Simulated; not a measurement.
Reactions of `C[CH2][Al]([NH2])[OH]`.

Gas-phase electronic energies from the program, PBE0-D4/def2-TZVP geometries. CBS: MP2 limit from def2 TZ/QZ plus the TZ coupled-cluster correction, frozen cores. This one scheme is used for every species. Functionals use def2-TZVPP. def2 core potentials past Kr. For Se, Sn outer-core shells are correlated without core-valence functions, which leaves a few kJ/mol of doubt a bond. Scalar relativity is left out up to krypton. One conformer a species, not always the lowest.

```csv
reaction,MP2/CBS(def2) (kJ/mol),B2PLYP (kJ/mol),PBE-D4 (kJ/mol),ωB97M-V (kJ/mol)
`C[CH2][Al]([NH2])[OH]` + `OC(O)F` → `CCOC(O)F` + `[NH2][AlH][OH]`,68,58,60,58
`C[CH2][Al]([NH2])[OH]` + `OBCl` → `COBCl` + `[CH3][Al]([NH2])[OH]`,41,31,35,35
`C[CH2][Al]([NH2])[OH]` + `BN[SiH3]` → `BN([SiH3])CC` + `[NH2][AlH][OH]`,53,54,51,53
`C[CH2][Al]([NH2])[OH]` + `[SiH3]C[SeH]` → `[NH2][Al]([OH])[CH2][SiH3]` + `CC[SeH]`,-34,-33,-32,-33
`C[CH2][Al]([NH2])[OH]` + `[CH3][Sn][OH]` → `C[O][Sn][CH3]` + `[CH3][Al]([NH2])[OH]`,43,35,35,38
`C[CH2][Al]([NH2])[OH]` + H–F → `[NH2][Al]([OH])[F]` + ethane,-195,-205,-184,-194
```

(1) Give the CCSD(T)/CBS values in the same order. (An estimate is asked.)

Largest T1 diagnostic: 0.017, for `C[O][Sn][CH3]`.

## Answers

(1) The calculation gave: 62, 37, 51, -33, 39, -194 kJ/mol.

Wall times of runs on species here: PBE0-D4/def2-TZVP vibrational analysis (16 runs), 1.2 s to 7.2 min each. They ran on 2 to 4 threads of various AMD EPYC and Arm Neoverse processors (where recorded), plus one NVIDIA H100 GPU for one of the runs. Some shared hosts and GPUs; development build.
